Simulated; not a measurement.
Species: U29+. Configuration: [Kr] 4d10 4f14 5s2 6p1 (not the ground configuration).

Method: scalar-relativistic Kohn-Sham, PBE, spin-polarised, spherical densities, finite nucleus; open shells are filled with parallel spins first (spin-orbit coupling, left out, can overturn this in heavy ions); Fermi nuclear charge, rms radius 5.8571 fm; computed with a radial shooting solver on a logarithmic mesh with Libxc functionals.

Energy parts (hartree):
total: -27583.6377
kinetic: 32451.9532
electron-nucleus: -67883.3725
Hartree: 8287.5213
exchange-correlation: -439.7397

Orbitals (lengths in bohr, moments of r in powers of bohr; r(90%) holds 90 % of the orbital's charge):
| orbital | occ. | eigenvalue (hartree) | <r^4> | r(90%) |
|---|---|---|---|---|
| 1s up | 1 | -4290.953 | 1.961e-07 | 0.0253 |
| 1s down | 1 | -4290.947 | 1.961e-07 | 0.0253 |
| 2s up | 1 | -827.1368 | 0.00002681 | 0.0895 |
| 2s down | 1 | -827.1338 | 0.00002681 | 0.0895 |
| 2p up | 3 | -692.9126 | 0.00002436 | 0.0873 |
| 2p down | 3 | -692.9080 | 0.00002436 | 0.0873 |
| 3s up | 1 | -230.8410 | 0.0009412 | 0.217 |
| 3s down | 1 | -230.8373 | 0.0009412 | 0.217 |
| 3p up | 3 | -193.5183 | 0.001119 | 0.227 |
| 3p down | 3 | -193.5142 | 0.001119 | 0.227 |
| 3d up | 5 | -161.1208 | 0.0008608 | 0.213 |
| 3d down | 5 | -161.1168 | 0.0008608 | 0.213 |
| 4s up | 1 | -79.98486 | 0.01845 | 0.454 |
| 4s down | 1 | -79.97845 | 0.01845 | 0.454 |
| 4p up | 3 | -67.65688 | 0.02508 | 0.491 |
| 4p down | 3 | -67.64980 | 0.02507 | 0.491 |
| 4d up | 5 | -55.26311 | 0.03023 | 0.517 |
| 4d down | 5 | -55.25519 | 0.03021 | 0.517 |
| 4f up | 7 | -42.20072 | 0.03078 | 0.523 |
| 4f down | 7 | -42.19265 | 0.03074 | 0.522 |
| 5s up | 1 | -37.44751 | 0.2387 | 0.856 |
| 5s down | 1 | -37.42109 | 0.2381 | 0.855 |
| 6p up | 1 | -19.99565 | 2.352 | 1.51 |
| 6p down | 0 | -19.82197 | 2.309 | 1.50 |

The highest occupied level is 6p up at -544.11 eV. Summed over all electrons, <r^2> = 6.954 bohr^2, which gives a Langevin (diamagnetic) susceptibility term of -5.51 x 10^-6 cm^3/mol. The density falls to 0.001 e/bohr^3 at r = 1.93 bohr. The spin density at the nucleus is -7.995 e/bohr^3 (1s -5.501, 2s 1.673, 3s 1.910, 4s 0.101, 5s -6.178). The electron density at the nucleus is 6.769e+06 e/bohr^3 (large components only). Spin moment in Bohr magnetons: 1.

Cost: the run behind this took 0.26 s (wall time) on one thread (processor not recorded).
